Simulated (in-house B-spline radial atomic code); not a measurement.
Checks on a self-consistent run for Bk6+, [Xe] 4f14 5d10 5f6 6s2 (6p1/2)1 (6p3/2)4. Method: Dirac-Hartree-Fock, average of the jj configuration, Fermi nucleus of rms radius 5.81532 fm. Calculated with an all-electron radial atomic-structure program (B-spline basis).

| orbital | q | ε (Eh) | <1/r> | <r²> | small-component weight |
| --- | --- | --- | --- | --- | --- |
| 1s1/2 | 2 | -4874.35785 | 135.015 | 0.000224826 | 0.1442 |
| 2s1/2 | 2 | -938.95051 | 34.5678 | 0.00327968 | 0.034374 |
| 2p1/2 | 2 | -906.28230 | 34.5192 | 0.00223584 | 0.034544 |
| 2p3/2 | 4 | -722.49082 | 24.2244 | 0.0033918 | 0.028551 |
| 3s1/2 | 2 | -246.61450 | 12.5068 | 0.0212323 | 0.011907 |
| 3p1/2 | 2 | -231.71622 | 12.408 | 0.0189957 | 0.011865 |
| 3p3/2 | 4 | -188.38188 | 9.68826 | 0.0250176 | 0.010118 |
| 3d3/2 | 4 | -165.22944 | 9.57083 | 0.0186969 | 0.0099724 |
| 3d5/2 | 6 | -156.77681 | 9.05242 | 0.0202849 | 0.0095463 |
| 4s1/2 | 2 | -68.77163 | 5.35459 | 0.0973007 | 0.0043879 |
| 4p1/2 | 2 | -61.89207 | 5.24365 | 0.0965157 | 0.0042876 |
| 4p3/2 | 4 | -50.15858 | 4.33975 | 0.121846 | 0.0036613 |
| 4d3/2 | 4 | -39.28096 | 4.15746 | 0.119706 | 0.0034333 |
| 4d5/2 | 6 | -37.15267 | 3.9756 | 0.127627 | 0.0032755 |
| 4f5/2 | 6 | -22.81136 | 3.7153 | 0.117911 | 0.0029104 |
| 4f7/2 | 8 | -22.24056 | 3.64725 | 0.121646 | 0.0028452 |
| 5s1/2 | 2 | -18.53928 | 2.38861 | 0.408236 | 0.0014456 |
| 5p1/2 | 2 | -15.65784 | 2.27558 | 0.439518 | 0.0013461 |
| 5p3/2 | 4 | -12.72600 | 1.94904 | 0.548666 | 0.0011314 |
| 5d3/2 | 4 | -8.38078 | 1.73596 | 0.667741 | 0.00093095 |
| 5d5/2 | 6 | -7.93414 | 1.66352 | 0.715821 | 0.0008749 |
| 5f5/2 | 2.5714 | -3.30096 | 1.25021 | 1.24762 | 0.00052499 |
| 5f7/2 | 3.4286 | -3.24906 | 1.22226 | 1.29958 | 0.00050478 |
| 6s1/2 | 2 | -5.11469 | 1.04821 | 1.82937 | 0.00039009 |
| 6p1/2 | 1 | -4.17561 | 0.968613 | 2.11991 | 0.00034414 |
| 6p3/2 | 4 | -3.52318 | 0.831578 | 2.69612 | 0.00026939 |

Electron-electron repulsion V_ee = 11129.0876 hartree.

**Question.** What total energy follows from the eigenvalues?

**Answer.** The eigenvalues count the repulsion twice, so E = Σqε - V_ee = -21046.258 - 11129.088 = -32175.346 hartree; the run printed -32175.346.

**Question.** Does the Dirac virial theorem hold?

**Answer.** For a point nucleus E = -2c²Σq·w, with w the small-component weight. Here Σq·w = 0.85559 and c = 137.0360, so the ratio E/(-2c²Σq·w) is 1.001289; the finite nucleus accounts for the departure from 1.

**Question.** What diamagnetic shielding (Lamb formula) and susceptibility (Langevin formula) do the radii give?

**Answer.** σ = (α²/3)Σq<1/r> = 864.637/(3·137.036²) = 15348 ppm, and χ = -0.79199×10⁻⁶·Σq<r²> = -31.11×10⁻⁶ cm³/mol with Σq<r²> = 39.285 bohr². Both are non-relativistic formulas without the paramagnetism of open shells; for so heavy an element the full relativistic shielding is larger by tens of per cent and can be twice as large.

Timing: the run behind this needed 1.7 s (wall time) on one thread (processor not recorded).
